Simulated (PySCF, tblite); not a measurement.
Isomers of C8H6N (doublet state), one GFN2-xTB conformer each. Single-point energies are computed at B3LYP/pcH-1 (PySCF, gas phase, no added dispersion term), electronic only. GFN2-xTB treats the open shell by occupation alone, and not every SCF solution was tested for stability.

| SMILES | GFN2-xTB relative energy (kcal/mol) |
| --- | --- |
| C=C1[C]=CC(CC#N)=C1 | 64.5 |
| C#C[C@H]1[CH]C(C#N)=CC1 | 45.4 |
| C=C1C=CC([CH]C#N)=C1 | 20.1 |
| C#Cc1ccccc1[NH] | 23.0 |
| [CH2]C#Cc1ccncc1 | 16.1 |
| [CH2]c1ccc(C#N)cc1 | 0.0 |

Conformers: `[CH2:1]=[C:2]1[C:3]=[CH:4][C:5]([CH2:6][C:7]#[N:8])=[CH:9]1` (doublet state) with C4–C5–C6–C7 -66°; `[CH2:1]=[C:2]1[CH:3]=[CH:4][C:5]([CH:6][C:7]#[N:8])=[CH:9]1` (doublet state) with C4–C5–C6–C7 0°; `[CH:1]#[C:2][c:3]1[cH:4][cH:5][cH:6][cH:7][c:8]1[NH:9]` (doublet state) with C7–C8–N9–H 180°.

Q: What does B3LYP/pcH-1 give for the same structures?

A: 
| SMILES | B3LYP/pcH-1 E (Eh) | B3LYP/pcH-1 (kcal/mol) | GFN2-xTB (kcal/mol) | point group |
| --- | --- | --- | --- | --- |
| [CH2]c1ccc(C#N)cc1 | -363.18266 | 0.0 | 0.0 | C2v |
| C=C1C=CC([CH]C#N)=C1 | -363.14668 | 22.6 | 20.1 | Cs |
| [CH2]C#Cc1ccncc1 | -363.13185 | 31.9 | 16.1 | C2v |
| C#Cc1ccccc1[NH] | -363.12786 | 34.4 | 23.0 | Cs |
| C#C[C@H]1[CH]C(C#N)=CC1 | -363.09110 | 57.5 | 45.4 | C1 |
| C=C1[C]=CC(CC#N)=C1 | -363.07440 | 67.9 | 64.5 | C1 |

Both levels put the same isomer lowest; measured from each level's own lowest isomer, the values differ by up to 15.8 kcal/mol ([CH2]C#Cc1ccncc1: 16.1 against 31.9). Neighbours under 5.0 kcal/mol apart ([CH2]C#Cc1ccncc1 and C#Cc1ccccc1[NH]) can change places with a better method, another conformer or zero-point energy.

Q: What happens when harmonic zero-point energies from GFN2-xTB frequencies are added?

A: 
| SMILES | ZPE (kcal/mol) | electronic (kcal/mol) | with ZPE (kcal/mol) |
| --- | --- | --- | --- |
| [CH2]c1ccc(C#N)cc1 | 69.2 | 0.0 | 0.0 |
| C=C1C=CC([CH]C#N)=C1 | 68.2 | 22.6 | 21.6 |
| [CH2]C#Cc1ccncc1 | 67.9 | 31.9 | 30.6 |
| C#Cc1ccccc1[NH] | 68.5 | 34.4 | 33.7 |
| C#C[C@H]1[CH]C(C#N)=CC1 | 67.8 | 57.5 | 56.0 |
| C=C1[C]=CC(CC#N)=C1 | 68.3 | 67.9 | 67.1 |

The zero-point energies span 1.4 kcal/mol. The order is unchanged.

Wall times with 15 atoms in the input: PySCF (6 runs), 66 s to 1.8 min each. They ran on one thread of various AMD EPYC and Arm Neoverse processors. Each time covers all that its run computed. The hosts were shared with other jobs, which can slow a run.
